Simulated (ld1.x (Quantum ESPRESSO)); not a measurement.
How hard is this platinum TM semilocal potential?

- Element: Pt
- Generator: ld1.x (Quantum ESPRESSO) 7.5
- Type: norm-conserving Troullier–Martins (semilocal form)
- Functional: PBE
- Relativity: scalar-relativistic
- Frozen core: [Kr] 4d10 4f14
- Valence charge: 18
- Reference configuration: 5s2 5p6 5d9 6s0.75 6p0.25
- Partial waves: 5s (bound): rc 1.35 bohr; 5d (bound): rc 1.50 bohr; 5p (bound): rc 1.50 bohr
- Local potential: the p channel
- Core correction: none

Occupied shells without a wave of their own: 6p, 6s. They enter only through the test configuration that unscreens the potential.

The pseudo-atom Hamiltonian at the reference potential is diagonalised in spherical Bessel functions j_l(qr) that vanish at 20 bohr, with q² up to the cutoff. All-electron valence levels (Ry): 5s -7.5252, 6s -0.4469, 5d -0.4919, 5p -4.1595, 6p -0.0854.

Task: How do the lowest levels (Ry) of each channel move with the cutoff, and are there ghosts?

Result:

| cutoff (Ry) | s #1 | s #2 | d #1 | d #2 | p #1 | p #2 | Σ f·Δε (mRy) |
| --- | --- | --- | --- | --- | --- | --- | --- |
| 8 | -6.9547 | -0.4073 | 0.0099 | 0.0645 | -2.8925 | -0.0431 | 13353.3 |
| 21 | -7.1776 | -0.4830 | -0.4061 | 0.0437 | -4.1143 | -0.0864 | 1765.5 |
| 40 | -7.4907 | -0.5106 | -0.4911 | 0.0433 | -4.1409 | -0.0890 | 193.4 |
| 70 | -7.5101 | -0.5167 | -0.4918 | 0.0433 | -4.1585 | -0.0896 | 38.2 |
| 110 | -7.5242 | -0.5181 | -0.4919 | 0.0433 | -4.1594 | -0.0896 | 2.4 |
| 200 | -7.5251 | -0.5183 | -0.4919 | 0.0433 | -4.1595 | -0.0897 | 0.1 |
| 400 | -7.5252 | -0.5183 | -0.4919 | 0.0433 | -4.1595 | -0.0897 | 0.0 |

Result: no extra level below or beside the all-electron valence levels (s, d, p tested); the semilocal form is local in each channel, so this says nothing of the separable form that plane-wave codes build from it; 10 mRy is reached at 90 Ry and 1 mRy at 160 Ry.

The potential misses its own reference levels by up to 1.0 eV. Its largest configuration-test error is +1331 meV.

Run time: the run behind this took 1.7 s of wall time on one thread (processor not recorded).
